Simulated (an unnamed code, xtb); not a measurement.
One start, two levels: H10Si5 (intended: SMILES [SiH3][SiH]1[SiH2][SiH2][SiH2]1), bond Si5-H14 stretched by 1.4 A.

```xyz
15

Si     0.5287     1.3420    -2.0053
Si    -0.2138     1.1090     0.0853
Si     1.2704     0.0090     1.3364
Si    -0.1368    -1.7201     1.4718
Si    -1.6297    -0.6086     0.2377
H      1.6429     2.3011    -2.0234
H      0.9932     0.0368    -2.4976
H     -0.5633     1.8312    -2.8594
H     -0.7135     2.3414     0.7118
H      2.4882    -0.3231     0.5826
H      1.4804     0.6547     2.6403
H     -0.6099    -1.9427     2.8458
H      0.3799    -2.9072     0.7753
H     -2.0816    -1.8590    -2.3060
H     -2.8353    -0.2643     1.0051
```
Charge 0, spin multiplicity 1.

With GFN2-xTB in xtb 6.7.1 the first stationary point (minimum) lies 3.44 eV below the start; the intended bonds are there; point group C1.

What does PBE0/def2-TZVP, restricted as run in the unnamed code give from the same start?

The same connectivity: the first stationary point (minimum) lies 4.21 eV below the start; the intended bonds are there; point group Cs.
Bonds (Å): Si1–Si2 2.339, Si1–H6 1.488, Si1–H7 1.488, Si1–H8 1.488, Si2–Si3 2.356, Si2–Si5 2.356, Si2–H9 1.491, Si3–Si4 2.353, Si3–H10 1.488, Si3–H11 1.491, Si4–Si5 2.353, Si4–H12 1.488, Si4–H13 1.490, Si5–H14 1.488 (the first ones only); angles (°): Si2–Si1–H6 110.8, Si2–Si1–H7 109.4, Si2–Si1–H8 110.8, H6–Si1–H7 108.6, H6–Si1–H8 108.7, H7–Si1–H8 108.6, Si1–Si2–Si3 110.4, Si1–Si2–Si5 110.4, Si1–Si2–H9 110.4, Si3–Si2–Si5 86.8, Si3–Si2–H9 118.4, Si5–Si2–H9 118.4, Si2–Si3–Si4 87.5, Si2–Si3–H10 119.1 (the first ones only).  Bonds are judged by distance (1.2 times the sum of covalent radii, 1.32 for bridging hydrogen, 1.5 where pieces are held stiffly; atoms across a flat four-ring of two O, N, S or halogen bridges, and doubly bridged s-block atoms, are not joined).
